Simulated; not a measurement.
Question: Coulomb parameter of the 6d shell of neutral bohrium in the model configuration [Rn] 5f14 6d6 7s1, as a second difference U = [E(n + 0.5) + E(n - 0.5) - 2 E(n)] / (0.5)^2 with all orbitals relaxed. "Bare": the charge of the atom changes with n. "Screened": the 7s shell takes up the change at fixed total charge, which measures U(6d,6d) + U(7s,7s) - 2 U(6d,7s). All-electron calculation, scalar-relativistic Kohn-Sham, PBE, spin-unpolarised, spherical densities, finite nucleus; Fermi nuclear charge, rms radius 5.97 fm (estimated from 0.836 A^(1/3) + 0.57 fm). Program: a radial shooting solver on a logarithmic mesh with Libxc functionals. Estimate both.

Answer: U(bare) = 7.267 eV, U(screened by 7s) = 0.249 eV, against the Slater integral F0(6d,6d) = 10.924 eV with frozen orbitals. The step up makes a negative ion, whose loosely bound charge lowers the bare value.

Run times: 5 timed runs behind this took 0.28 to 0.46 s of wall time each (median 0.3 s), on one thread (processor not recorded).
